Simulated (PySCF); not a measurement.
An unknown is described by computed data only.

Formula: C4H9B.

| Item | Value |
| --- | --- |
| 13C NMR | chemical shifts (computed TMS as zero) by class: 160.3 (1 C), 157.0 (1 C), 23.8 (1 C), 12.5 (1 C) ppm [GIAO PBE0/pcSseg-1] |
| Rotational structure | rotational constants A, B, C: 8.070, 3.493, 2.513 GHz [PBE0-D3(BJ)/def2-SVP] |
| Couplings | largest of the computed one-bond spin–spin couplings (means over like bonds): 13C–1H +171.8, 13C–1H +158.8, 13C–1H +132.3 (×3), 11B–1H +130.9, 13C–1H +123.5 (×3), 13C–13C +63.7, 13C–11B +62.2, 13C–11B +50.9 Hz [B3LYP/pcJ-1, spin–dipole term left out for some pairs] |
| Triplet | lowest triplet excitation (Tamm–Dancoff): 3.48 eV [TDA PBE0/def2-SVPD] |
| NMR, other nuclei | isotropic shieldings of nuclei other than C and H, by class: 24 (1 B) ppm [GIAO PBE0/pcSseg-1] |
| Valence photoelectron | vertical ionisation energy: 9.78 eV [ΔSCF PBE0/def2-SVPD] |
| UV, first state | lowest singlet excitation: 5.32 eV (233 nm, f = 0.002) [TDDFT PBE0/def2-SVPD] |
| Polarisability | 66.5 au [PBE0/def2-SVPD] |

The electronic properties come from PySCF, for the isolated species, density fitting. Levels stand in brackets. Geometry: PBE0-D3(BJ)/def2-SVP, one conformer, isolated molecule. NMR classes are plain means over equivalent atoms (diastereotopic ones count apart unless rotation or inversion swaps them), as if these changed places fast.

**Question.** What is the compound? Reason from the data.

**Answer.** Numbering: `[CH2:1]=[C:2]([CH3:3])[BH:4][CH3:5]`. 4 carbons fall into 4 classes; from least to most shielded: fully substituted alkene carbon [C2] (160.3 ppm), terminal =CH2 carbon [C1] (157.0 ppm), allylic carbon [C3] (23.8 ppm), sp3 carbon bound to boron [C5] (12.5 ppm). The other shieldings belong to: 24 ppm, three-coordinate boron [B4]. The couplings run between: +171.8 Hz, terminal =CH2 carbon [C1] and its hydrogen; +158.8 Hz, terminal =CH2 carbon [C1] and its hydrogen; +132.3 Hz, allylic carbon [C3] and its hydrogen (with 2 like pairs); +130.9 Hz, three-coordinate boron [B4] and its hydrogen; +123.5 Hz, sp3 carbon bound to boron [C5] and its hydrogen (with 2 like pairs); +63.7 Hz, terminal =CH2 carbon [C1] and fully substituted alkene carbon [C2]; +62.2 Hz, fully substituted alkene carbon [C2] and three-coordinate boron [B4]; +50.9 Hz, sp3 carbon bound to boron [C5] and three-coordinate boron [B4]. S1 is mainly HOMO−1→LUMO (weight 0.99); the largest Löwdin shares of the orbital it empties are 0.27 on the three-coordinate boron, 0.22 on the fully substituted alkene carbon, 0.15 on the B–H hydrogen and 0.10 on the allylic carbon, of the orbital it fills 0.31 on the three-coordinate boron, 0.26 on the terminal =CH2 carbon, 0.18 on the fully substituted alkene carbon and 0.08 on the sp3 carbon bound to boron. The first electron is taken from the HOMO, whose largest Löwdin shares are 0.35 on the terminal =CH2 carbon, 0.34 on the fully substituted alkene carbon, 0.09 on the allylic carbon and 0.07 on the three-coordinate boron. By its constants the optimised geometry is an asymmetric top. Structure: `C=C(C)BC`. Computed isomers that give other values at the same levels: `BC1CCC1` (rotational constant A: 9.916 GHz; this holds for the one conformer computed); `BCCC=C` (rotational constant A: 19.060 GHz; this holds for the one conformer computed); `BCC(=C)C` (rotational constant A: 7.437 GHz; this holds for the one conformer computed). The assignments are read from this structure; whether some other isomer fits the data as well wasn't checked.

The values belong to the conformer `[CH2:1]=[C:2]([CH3:3])[BH:4][CH3:5]`: C1–C2–B4–C5 180°.

Wall-clock times with 14 atoms in the input: PBE0/pcSseg-1 NMR shielding, 12 s; B3LYP/pcJ-1 indirect spin-spin coupling, 26 s; PBE0-D3(BJ)/def2-SVP geometry optimisation (4 runs), 29 to 66 s each; TDDFT PBE0/def2-SVPD, 1.8 min. They ran on one thread of Arm Neoverse V1 or Arm Neoverse V2 (where recorded). The times give a sense of scale, and aren't a controlled comparison. Some hosts were shared, so the times are rough.
